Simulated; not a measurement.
Md5+, configuration [Rn] 5f10.

Method: scalar-relativistic Kohn-Sham, SCAN, spin-polarised, spherical densities, finite nucleus; open shells are filled with parallel spins first (spin-orbit coupling, left out, can overturn this in heavy ions); meta-GGA in the generalised Kohn-Sham scheme; Fermi nuclear charge, rms radius 5.89 fm (estimated from 0.836 A^(1/3) + 0.57 fm); computed with a radial shooting solver on a logarithmic mesh with Libxc functionals.

Energy parts (eV):
| part | energy |
|---|---|
| total | -968946.43 |
| kinetic | 1190671.74 |
| electron-nucleus | -2493669.93 |
| Hartree | 349283.66 |
| exchange-correlation | -15231.90 |

Orbitals (lengths in bohr, moments of r in powers of bohr; <r^-3> diverges for s and p1/2):
[
 {"orbital": "1s up", "occ.": "1", "eigenvalue (eV)": "-146427.4", "<r>": "0.01181", "<r^-3>": "-"},
 {"orbital": "1s down", "occ.": "1", "eigenvalue (eV)": "-146427.4", "<r>": "0.01181", "<r^-3>": "-"},
 {"orbital": "2s up", "occ.": "1", "eigenvalue (eV)": "-28508.49", "<r>": "0.04948", "<r^-3>": "-"},
 {"orbital": "2s down", "occ.": "1", "eigenvalue (eV)": "-28508.43", "<r>": "0.04948", "<r^-3>": "-"},
 {"orbital": "2p up", "occ.": "3", "eigenvalue (eV)": "-22815.08", "<r>": "0.04750", "<r^-3>": "71510"},
 {"orbital": "2p down", "occ.": "3", "eigenvalue (eV)": "-22815.03", "<r>": "0.04750", "<r^-3>": "71510"},
 {"orbital": "3s up", "occ.": "1", "eigenvalue (eV)": "-7474.936", "<r>": "0.1280", "<r^-3>": "-"},
 {"orbital": "3s down", "occ.": "1", "eigenvalue (eV)": "-7474.363", "<r>": "0.1280", "<r^-3>": "-"},
 {"orbital": "3p up", "occ.": "3", "eigenvalue (eV)": "-5922.875", "<r>": "0.1346", "<r^-3>": "18020"},
 {"orbital": "3p down", "occ.": "3", "eigenvalue (eV)": "-5922.198", "<r>": "0.1345", "<r^-3>": "18020"},
 {"orbital": "3d up", "occ.": "5", "eigenvalue (eV)": "-4762.934", "<r>": "0.1232", "<r^-3>": "1815"},
 {"orbital": "3d down", "occ.": "5", "eigenvalue (eV)": "-4762.306", "<r>": "0.1232", "<r^-3>": "1815"},
 {"orbital": "4s up", "occ.": "1", "eigenvalue (eV)": "-2062.966", "<r>": "0.2746", "<r^-3>": "-"},
 {"orbital": "4s down", "occ.": "1", "eigenvalue (eV)": "-2062.492", "<r>": "0.2747", "<r^-3>": "-"},
 {"orbital": "4p up", "occ.": "3", "eigenvalue (eV)": "-1556.693", "<r>": "0.2999", "<r^-3>": "4979"},
 {"orbital": "4p down", "occ.": "3", "eigenvalue (eV)": "-1556.286", "<r>": "0.2999", "<r^-3>": "4978"},
 {"orbital": "4d up", "occ.": "5", "eigenvalue (eV)": "-1112.587", "<r>": "0.3101", "<r^-3>": "466.2"},
 {"orbital": "4d down", "occ.": "5", "eigenvalue (eV)": "-1112.082", "<r>": "0.3100", "<r^-3>": "466.2"},
 {"orbital": "4f up", "occ.": "7", "eigenvalue (eV)": "-667.9322", "<r>": "0.2996", "<r^-3>": "107.6"},
 {"orbital": "4f down", "occ.": "7", "eigenvalue (eV)": "-667.1109", "<r>": "0.2995", "<r^-3>": "107.6"},
 {"orbital": "5s up", "occ.": "1", "eigenvalue (eV)": "-530.3527", "<r>": "0.5567", "<r^-3>": "-"},
 {"orbital": "5s down", "occ.": "1", "eigenvalue (eV)": "-527.7310", "<r>": "0.5557", "<r^-3>": "-"},
 {"orbital": "5p up", "occ.": "3", "eigenvalue (eV)": "-368.0356", "<r>": "0.6301", "<r^-3>": "1290"},
 {"orbital": "5p down", "occ.": "3", "eigenvalue (eV)": "-364.7699", "<r>": "0.6295", "<r^-3>": "1297"},
 {"orbital": "5d up", "occ.": "5", "eigenvalue (eV)": "-214.1985", "<r>": "0.7219", "<r^-3>": "103.7"},
 {"orbital": "5d down", "occ.": "5", "eigenvalue (eV)": "-210.7769", "<r>": "0.7229", "<r^-3>": "103.8"},
 {"orbital": "5f up", "occ.": "7", "eigenvalue (eV)": "-72.4578", "<r>": "0.9633", "<r^-3>": "14.44"},
 {"orbital": "5f down", "occ.": "3", "eigenvalue (eV)": "-69.4407", "<r>": "0.9735", "<r^-3>": "14.22"},
 {"orbital": "6s up", "occ.": "1", "eigenvalue (eV)": "-125.3037", "<r>": "1.189", "<r^-3>": "-"},
 {"orbital": "6s down", "occ.": "1", "eigenvalue (eV)": "-124.3943", "<r>": "1.195", "<r^-3>": "-"},
 {"orbital": "6p up", "occ.": "3", "eigenvalue (eV)": "-84.9891", "<r>": "1.446", "<r^-3>": "225.4"},
 {"orbital": "6p down", "occ.": "3", "eigenvalue (eV)": "-84.1560", "<r>": "1.449", "<r^-3>": "225.5"}
]

The highest occupied level is 5f down at -69.441 eV. Summed over all electrons, <r^2> = 41.17 bohr^2, which gives a Langevin (diamagnetic) susceptibility term of -32.6 x 10^-6 cm^3/mol. For comparison, the ionisation energy in NIST's Atomic Spectra Database is 76 eV (theoretical). In exact Kohn-Sham theory the highest level is minus the ionisation energy, but local and semilocal functionals leave it too shallow, through self-interaction and a potential that decays too fast; potentials with the right tail come closer.

Run time: the run behind this took 0.33 s (wall time) on one thread (processor not recorded).
